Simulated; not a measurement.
Two isomers of C2H8InNO: A = `C[N](C)[InH][OH]`, B = `C[O][In]([CH3])[NH2]`.

Computed with an electronic-structure code on PBE0-D4/def2-TZVP structures; ΔE is electronic, products minus reactants. CCSD(T)/CBS adds triple-zeta CCSD(T) − MP2 to the extrapolated MP2 energy (def2 sets, frozen cores). DFT in def2-TZVPP. B3LYP here is the variant with VWN-RPA as its local correlation; programs differ in this. def2 core potentials past Kr. For In outer-core shells are correlated without core-valence functions, which leaves a few kJ/mol of doubt a bond. Each species was taken in one conformer, which may not be the lowest.

**Question.** Which isomer does CCSD(T)/CBS put lower? Give the gap. (Best estimate.)

**Answer.** Computed: B, by 36.5 kJ/mol.

**Question.** Give E(B) − E(A) in kJ/mol with ωB97M-V, BLYP-D4, MP2/def2-TZVPP, r2SCAN-D4, B3LYP-D4, CCSD(T)/def2-SVP, CCSD(T)/def2-TZVPP. (Estimate.)

**Answer.** The calculation gave: ωB97M-V -35.3, BLYP-D4 -33.3, MP2/def2-TZVPP -36.3, r2SCAN-D4 -34.7, B3LYP-D4 -34.1, CCSD(T)/def2-SVP -17.5, CCSD(T)/def2-TZVPP -35.1. None reverses the order clearly.

**Question.** Does the order hold for the free energy at 298.15 K (harmonic terms from PBE0-D4)? (Best estimate.)

**Answer.** The calculation gave: Yes: G(B) − G(A) = -43.4 kJ/mol, for one conformer each. Modes under 60 cm⁻¹, often nearly free rotors, make the harmonic entropy too high.

Largest T1 diagnostic: 0.016.

The D4 term adds +5.0 kJ/mol with B3LYP and +2.5 kJ/mol with PBE0; it sums over pairs of atoms, weighted by their polarisabilities, and B3LYP, whose exchange is more repulsive, gets the larger term. In def2-TZVPP, CCSD(T) changes the Hartree–Fock value by +4.4 kJ/mol (the triples alone add +0.8 kJ/mol) and MP2 changes it by +3.2 kJ/mol.

Wall-clock times of runs on species here (13 atoms): BLYP-D4/def2-TZVPP single point (2 runs), 1.6 to 5.5 s each; wB97M-V/def2-TZVPP single point (2 runs), 4.5 to 7 s each; CCSD(T)/def2-SVP single point (2 runs), 1.4 to 12 s each; r2SCAN-D4/def2-TZVPP single point (2 runs), 1.8 to 15 s each; B3LYP-D4/def2-TZVPP single point (2 runs), 1.7 to 29 s each; PBE0-D4/def2-TZVP vibrational analysis (2 runs), 60 s to 2.6 min each. They ran on one NVIDIA H100 GPU, with 2 threads of AMD EPYC 7R13. The hosts and some GPUs were shared, and the program was a development build.
